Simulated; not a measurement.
Question: Charge is removed step by step from the 4s1/2 level of Sb3+, starting from [Kr] 4d10 5s2. All-electron calculation, Dirac Kohn-Sham, PBE, spin-unpolarised, spherical densities, finite nucleus; Fermi nuclear charge, rms radius 4.6802 fm. Program: a radial shooting solver on a logarithmic mesh with Libxc functionals. At the starting occupation the eigenvalue is -178.18 eV. Estimate the energy to remove one whole electron from this level, the eigenvalue at the end, and how far E(n) bends from a straight line.

Answer: Delta-SCF 189.07 eV; final eigenvalue -200.15 eV; the deviation from the straight line is -2.748 eV at 0.5 electron removed, the largest on the grid computed. Slater's transition state (half an electron removed) gives 189.02 eV. Integrating minus the eigenvalue over the occupation (Janak's theorem) gives 189.07 eV. The mean slope of the eigenvalue, de/dn, is 22.0 eV per electron.

Cost: 9 timed runs behind this took 0.11 to 0.12 s of wall time each (median 0.12 s), on one thread (processor not recorded).
